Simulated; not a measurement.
The numbers below are computed, except where a source is named.
Db3+, 102 electrons, occupied as [Xe] 4f14 5d10 5f14 6p6 6d2 7s2 (not the ground configuration).

Code: a radial shooting solver on a logarithmic mesh with Libxc functionals. Model: scalar-relativistic Kohn-Sham, PBE, spin-unpolarised, spherical densities, point nucleus.

Energy parts (eV):
| part | energy |
|---|---|
| total | -1075161.49 |
| kinetic | 1366467.31 |
| electron-nucleus | -2811637.63 |
| Hartree | 386407.16 |
| exchange-correlation | -16398.33 |

Orbitals (lengths in bohr, moments of r in powers of bohr):
orbital,occ.,eigenvalue (eV),<r^2>,<r^4>
1s,2,-162420.2,0.0001741,9.180e-08
2s,2,-32089.34,0.002557,0.00001169
2p,6,-25041.08,0.002515,0.00001276
3s,2,-8462.074,0.01651,0.0004134
3p,6,-6564.475,0.01901,0.0005657
3d,10,-5274.107,0.01607,0.0004479
4s,2,-2350.863,0.07432,0.007867
4p,6,-1736.240,0.09124,0.01204
4d,10,-1244.395,0.09842,0.01469
4f,14,-763.4121,0.09106,0.01414
5s,2,-595.2262,0.2957,0.1216
5p,6,-395.5010,0.3897,0.2147
5d,10,-222.6002,0.5140,0.3918
5f,14,-63.7883,0.8969,1.439
6s,0,-123.4814,1.321,2.463
6p,6,-73.4232,2.045,6.057
6d,2,-33.3914,4.047,25.41
6f,0,-11.2092,17.47,475.5
7s,2,-32.2825,6.838,65.72
7p,0,-21.6827,11.25,177.7
7d,0,-12.6000,22.63,719.7

The highest occupied level is 7s at -32.283 eV. The configuration is held as typed, so some empty levels lie below it. Summed over all electrons, <r^2> = 57.95 bohr^2, which gives a Langevin (diamagnetic) susceptibility term of -45.9 x 10^-6 cm^3/mol.

Run time: the calculation behind this took 0.21 s (wall time) on one thread (processor not recorded).
